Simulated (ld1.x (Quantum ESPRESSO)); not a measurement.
# neptunium (Np): what ld1.x (Quantum ESPRESSO) 7.5 does with a changed input

Command:

```bash
ld1.x < Np.in > Np.out
```

Input:

```
&input
   title='Np', zed=93., rel=1, dft='PZ', iswitch=3,
   config='[Rn] 5f4 6d1 7s1 7p1',
   nld=4, rlderiv=4.45, eminld=-2.0, emaxld=5.0, deld=0.02
 /
 &inputp
   pseudotype=2, tm=.true., lloc=-1, rcloc=4.05,
   nlcc=.false.,
   file_pseudopw='Np.UPF', file_wfcaegen='ae.wfc', file_wfcncgen='nc.wfc', file_beta='beta', file_chi='chi'
 /
3
7S  1  0   1.00   0.00  3.55  3.55  0.0
7P  2  1   1.00   0.00  4.10  4.10  0.0
6D  3  2   1.00   0.00  2.95  2.95  0.0
5F  4  3   4.00   0.00  1.80  1.80  0.0
 &test
   configts(1)='5f4 6d1 7s1 7p1'
 /
```

This is an input that runs to its end, with one change: count of waves off by -1.

Q: How does the run end?

A: The program stops in the test that follows the generation: "run_pseudo: Errors in PS-KS equation".

```
     s(7S/7S) =  1.000000  <r> =   3.8680  <r2> =   16.8973  r(max) =   3.3364
     s(7P/7P) =  1.000000  <r> =   5.6850  <r2> =   36.8340  r(max) =   4.7346

     ------------------------ End of All-electron run ------------------------

     --------------------- Generating NC pseudopotential ---------------------

      Generating local potential from pseudized AE potential:
      Matching radius rcloc =   4.0500

      Local pseudo, rcloc= 4.024 Estimated cut-off energy=     1.50 Ry

      Wfc   7S  rcut= 3.552  Using Troullier-Martins method

      Wfc   7P  rcut= 4.126  Using Troullier-Martins method

      Wfc   6D  rcut= 2.981  Using Troullier-Martins method

     ------------------- End of pseudopotential generation -------------------

     Computing logarithmic derivative in   4.47573

       Warning: n=1, l=0 expected 0 nodes, found 1
       Setting wfc to zero for this iteration
       (This warning will only be printed once per wavefunction)

       Warning: n=2, l=1 expected 0 nodes, found 1
       Setting wfc to zero for this iteration
       (This warning will only be printed once per wavefunction)

       Warning: n=3, l=2 expected 0 nodes, found 1
       Setting wfc to zero for this iteration
       (This warning will only be printed once per wavefunction)

 %%%%%%%%%%%%%%%%%%%%%%%%%%%%%%%%%%%%%%%%%%%%%%%%%%%%%%%%%%%%%%%%%%%%%%%%%%%%%%
     Error in routine run_pseudo (1):
     Errors in PS-KS equation
 %%%%%%%%%%%%%%%%%%%%%%%%%%%%%%%%%%%%%%%%%%%%%%%%%%%%%%%%%%%%%%%%%%%%%%%%%%%%%%

     stopping ...
```

Cost: of two timed runs behind this (1 unconverged or failed), the shorter lasted 1.2 s of wall time and the longer 3.9 s, on one thread (processor not recorded).
